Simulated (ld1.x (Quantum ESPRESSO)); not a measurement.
**Logarithmic derivatives: Zn (Z = 30), TM**

zinc, norm-conserving Troullier–Martins (Kleinman–Bylander form), made with ld1.x (Quantum ESPRESSO) 7.5 (LDA (PZ), fully relativistic). Core [Ar], reference 3d10 4s1 4p1. Waves: 4s (bound): rc 1.65 bohr; 4p (bound): rc 2.20 bohr; 3d (bound): rc 1.00 bohr; 4f channel at 0.1 Ry: rc 2.15 bohr. Local part: the f channel. Core correction: none.

Open shells are filled in proportion to 2j + 1 (rel_dist='average').

The phase is arctan(r·u′/u) with u = r·R(r), unwrapped; energies in Ry, scanned from -3 to 5 Ry. A pole is an energy at which the radial function vanishes at the test radius. The pseudo phase is shifted by a multiple of π to meet the all-electron one at the reference energy, and phase errors are pseudo minus all-electron; the curves can meet again beyond the range given. Levels narrower than the energy grid can be missing from the lists of poles.

```
channel  radius (bohr)  reference energy (Ry)  poles, all-electron  poles, pseudo  unbroken range about the reference energy with phases within 0.05 rad  phase error 1 Ry above the reference energy (rad)
      s           2.41                  -0.56                 1.26     1.06, 2.83                                                              below 1.3                                             -0.011
   p1/2           2.41                  -0.17                 2.39           2.15                                                              below 2.8                                             -0.012
   p3/2           2.41                  -0.16                 2.46           2.19                                                              below 2.7                                             -0.013
   d3/2           2.41                  -0.94          -0.85, 4.54    -0.85, 4.59                                                        the whole range                                             -0.001
   d5/2           2.41                  -0.91          -0.82, 4.55    -0.82, 4.61                                                        the whole range                                             -0.001
   f5/2           2.41                   0.10                 none           none                                                        the whole range                                             +0.000
   f7/2           2.41                   0.10                 none           none                                                        the whole range                                             +0.000
```

Phases in the f7/2 channel:

```
E (Ry)  all-electron  pseudo
 -3.00         1.376   1.376
 -2.52         1.365   1.365
 -2.04         1.353   1.353
 -1.56         1.338   1.338
 -1.08         1.319   1.319
 -0.60         1.296   1.296
 -0.12         1.266   1.266
  0.36         1.226   1.226
  0.84         1.167   1.167
  1.32         1.073   1.074
  1.80         0.906   0.907
  2.28         0.552   0.556
  2.76        -0.185  -0.171
  3.24        -0.880  -0.866
  3.72        -1.204  -1.194
  4.20        -1.363  -1.354
  4.68        -1.456  -1.447
```

Cost: the calculation behind this took 2.4 s of wall time on one thread (processor not recorded).
